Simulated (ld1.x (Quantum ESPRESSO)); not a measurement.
**Scattering properties, PAW potential for B**

* Element: boron
* Generator: ld1.x (Quantum ESPRESSO) 7.5
* Type: PAW
* Functional: LDA (PZ)
* Relativity: non-relativistic
* Frozen core: [He]
* Valence charge: 3
* Reference configuration: 2s1 2p2
* Partial waves: 2s (bound): rcut 1.10, rcutus 1.20 bohr; 2s channel at 4 Ry: rcut 1.10, rcutus 1.20 bohr; 2p (bound): rcut 1.90, rcutus 2.05 bohr; 2p channel at 0.85 Ry: rcut 1.90, rcutus 2.05 bohr; 3d channel at 0.3 Ry: rcut 1.60, rcutus 1.95 bohr; 3d channel at 3.1 Ry: rcut 1.60, rcutus 1.95 bohr
* Local potential: all-electron potential smoothed inside 0.90 bohr (lloc = -2)
* Core correction: Bessel-smoothed model core, default radius (core density twice the valence density)
* Augmentation charge: BESSEL, radius 0.90 bohr

The phase is arctan(r·u′/u) with u = r·R(r), unwrapped; energies in Ry, scanned from -3 to 5 Ry. A pole is an energy at which the radial function vanishes at the test radius. The pseudo phase is shifted by a multiple of π to meet the all-electron one at the reference energy, and phase errors are pseudo minus all-electron; the curves can meet again beyond the range given. Levels narrower than the energy grid can be missing from the lists of poles.

Problem. For each channel, where are the poles, and over which energies does the pseudopotential scatter like the atom?

Solution.

| channel | radius (bohr) | reference energy (Ry) | poles, all-electron | poles, pseudo | unbroken range about the reference energy with phases within 0.05 rad | phase error 1 Ry above the reference energy (rad) |
| --- | --- | --- | --- | --- | --- | --- |
| s | 2.25 | -0.72 | 0.42 | 0.42 | the whole range | -0.000 |
| p | 2.25 | -0.31 | 0.70 | 0.70 | the whole range | +0.000 |
| d | 2.25 | 0.30 | 4.33 | 4.33 | the whole range | +0.000 |

The ghost test of this file was not conclusive. Its overlap operator is not positive definite in a basis up to 400 Ry (lowest eigenvalue d -0.40), so the file is unfit for use: the generalised eigenproblem breaks down once the basis is large enough, and its test numbers describe a broken file.

Phases in the p channel:

```
E (Ry)  all-electron  pseudo
 -3.00         1.288   1.288
 -2.76         1.273   1.273
 -2.52         1.254   1.254
 -2.28         1.232   1.232
 -2.04         1.204   1.204
 -1.80         1.169   1.169
 -1.56         1.121   1.121
 -1.32         1.051   1.051
 -1.08         0.943   0.943
 -0.84         0.750   0.751
 -0.60         0.359   0.359
 -0.36        -0.351  -0.351
 -0.12        -0.968  -0.968
  0.12        -1.277  -1.277
  0.36        -1.439  -1.439
  0.60        -1.540  -1.540
  0.84        -1.611  -1.611
  1.08        -1.669  -1.669
  1.32        -1.719  -1.719
  1.56        -1.769  -1.769
  1.80        -1.821  -1.821
  2.04        -1.881  -1.881
  2.28        -1.956  -1.955
  2.52        -2.055  -2.054
  2.76        -2.198  -2.197
  3.00        -2.423  -2.420
  3.24        -2.785  -2.779
  3.48        -3.282  -3.272
  3.72        -3.737  -3.727
  3.96        -4.038  -4.030
  4.20        -4.223  -4.216
  4.44        -4.341  -4.336
  4.68        -4.423  -4.418
  4.92        -4.482  -4.477
```

Cost: the run behind this took 0.71 s of wall time on one thread (processor not recorded).
